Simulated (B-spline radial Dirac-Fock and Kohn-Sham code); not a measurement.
**Elastic and transport cross sections of einsteinium for electrons**

The computed values come from a radial atomic solver: relativistic (Dirac) partial waves in the static field of the Dirac-Fock atom with Furness-McCarthy exchange, without polarisation or absorption potentials. σ_tr1 and σ_tr2 weight the cross section with 1 − P₁ and 1 − P₂ of cos θ; "backward" is the share scattered beyond 90°.

```
energy (eV)  σ (a₀²)  σ_tr1 (a₀²)  σ_tr2 (a₀²)  σ/σ_tr1  backward (%)
        883     13.0         3.03         3.38     4.30            11
        977     12.5         2.84         3.06     4.40            10
       1000     12.3         2.79         2.99     4.42           9.9
       1500     10.3         2.02         1.99     5.09           8.1
       1860     9.29         1.65         1.61     5.64           7.4
       1920     9.15         1.60         1.56     5.73           7.3
       2000        ?            ?            ?        ?             ?
       2030     8.91         1.51         1.48     5.91           7.1
       2380     8.27         1.28         1.28     6.48           6.6
       3000     7.41        0.988         1.03     7.50           5.6
```

Question: Fill in the row for 2 keV.

Answer: σ = 8.98 a₀², σ_tr1 = 1.53 a₀², σ_tr2 = 1.50 a₀², σ/σ_tr1 = 5.86, backward 7.2 %. The ratio σ/σ_tr1 is roughly the number of elastic collisions that randomise the direction.
